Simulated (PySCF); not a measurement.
Compound: CH₉NSi₂Te.
Structure used (PBE0-D3(BJ)/def2-SVP), in Å, numbered top down from 1:
```xyz
14
CH9NSi2Te angstrom
C     -1.1965    1.4304    0.0009
N     -1.1053    0.0503   -0.4113
Si    -0.8983   -1.3069    0.6335
Te     1.3105   -1.1083    1.8157
Si     2.2723   -0.2366   -0.3250
H     -0.7429    2.1015   -0.7466
H     -2.2342    1.7698    0.1788
H     -0.6369    1.5737    0.9393
H     -1.3985   -0.1362   -1.3632
H     -1.9075   -1.4456    1.7311
H     -0.9481   -2.5035   -0.2555
H      3.7577   -0.2623   -0.1690
H      1.8809   -1.1094   -1.4713
H      1.8417    1.1665   -0.5938
```

The calculation used PBE0-D3(BJ)/def2-SVP geometry optimisation, gas phase, def2 core potentials past Kr (PySCF 2.14.0).

Masses are those of the commonest isotopes; rigid-rotor values at the optimised geometry. The values belong to one conformer with, in the numbering `[CH3:1][NH:2][SiH2:3][Te:4][SiH3:5]`, C1–N2–Si3–Te4 -63°, N2–Si3–Te4–Si5 -39°.

Task: Give the principal moments of inertia and the rotational constants in cm⁻¹.

Result: Ia = 244.94, Ib = 449.60, Ic = 586.31 u·Å²; 505379 MHz·u·Å²/I gives 2063, 1124 and 862.0 MHz, that is A = 0.06882, B = 0.03749, C = 0.02875 cm⁻¹.

Task: Classify the top.

Result: An asymmetric top. Ray's parameter κ = (2B − A − C)/(A − C) = -0.564; −1 is the prolate and +1 the oblate limit.

Task: Is it planar, by Δ = Ic − Ia − Ib?

Result: Not planar: Δ = Ic − Ia − Ib = -108.23 u·Å². For a rigid frame Δ = −2 Σ m c², so Σ m c² = 54.12 u·Å² lies off the ab plane: 16.69 from hydrogen and 37.42 from heavier atoms. The atom farthest from that plane is 2.20 Å away.

Task: Where do the levels up to J = 2 lie, in K?

Result: Above 0(0,0), as E/k:
J = 1: 1(0,1) 0.095, 1(1,1) 0.140, 1(1,0) 0.153
J = 2: 2(0,2) 0.284, 2(1,2) 0.318, 2(1,1) 0.356, 2(2,1) 0.491, 2(2,0) 0.494

Task: Which types of transition are allowed, and where do some lines up to J = 3 fall?

Result: The dipole components are |μa| = 2.33 D, |μb| = 0.58 D, |μc| = 0.10 D. The squared components, which scale the intensities, stand as 1.00 : 0.06 : 0.00 (a : b : c). Some lines, for components of 0.1 D or more:

| type | branch | J(Ka,Kc) | MHz | lower level (cm⁻¹) |
| --- | --- | --- | --- | --- |
| a | Q | 2(1,1) ← 2(1,2) | 786 | 0.221 |
| b | Q | 1(1,0) ← 1(0,1) | 1201 | 0.066 |
| a | Q | 3(1,2) ← 3(1,3) | 1567 | 0.406 |
| b | Q | 3(2,1) ← 3(1,2) | 2686 | 0.458 |
| b | Q | 2(2,0) ← 2(1,1) | 2865 | 0.248 |
| b | R | 1(1,1) ← 0(0,0) | 2925 | 0.000 |
| b | R | 2(0,2) ← 1(1,1) | 2985 | 0.098 |
| b | R | 3(1,2) ← 2(2,1) | 3501 | 0.342 |
| b | Q | 2(2,1) ← 2(1,2) | 3604 | 0.221 |
| a | R | 2(1,2) ← 1(1,1) | 3710 | 0.098 |
| b | Q | 3(2,2) ← 3(1,3) | 4025 | 0.406 |
| a | R | 2(1,1) ← 1(1,0) | 4234 | 0.106 |
| b | R | 2(1,2) ← 1(0,1) | 4649 | 0.066 |
| b | R | 3(0,3) ← 2(1,2) | 5052 | 0.221 |
| b | Q | 3(3,1) ← 3(2,2) | 5379 | 0.540 |
| a | R | 3(1,3) ← 2(1,2) | 5537 | 0.221 |
| a | R | 3(0,3) ← 2(0,2) | 5777 | 0.197 |
| a | R | 3(2,2) ← 2(2,1) | 5958 | 0.342 |
| a | R | 3(2,1) ← 2(2,0) | 6139 | 0.343 |
| b | R | 3(1,3) ← 2(0,2) | 6262 | 0.197 |
| a | R | 3(1,2) ← 2(1,1) | 6318 | 0.248 |
| b | R | 2(2,1) ← 1(1,0) | 7052 | 0.106 |
| b | R | 2(2,0) ← 1(1,1) | 7361 | 0.098 |
| b | R | 3(3,0) ← 2(2,1) | 11342 | 0.342 |

Task: Estimate the classical rotational partition function at 25 K, 200 K and 500 K.

Result: Point group C1, symmetry number σ = 1; q = (√π/σ)·√((kT/h)³/(ABC)), k/h = 20836.6 MHz/K: 14900 at 25 K, 337000 at 200 K, 1330000 at 500 K.

No frequency check. Constants of a rigid frame at the computed geometry: no zero-point averaging, no centrifugal distortion. A rigid rotor knows nothing of internal rotation, which can split or shift real lines. Quadrupole hyperfine structure (14N) is left out.

Cost: the PBE0-D3(BJ)/def2-SVP geometry optimisation behind this (14 atoms in its input) needed 1.8 min on one thread of Arm Neoverse V1, with a peak memory of 0.59 GiB. The host was shared with other jobs.
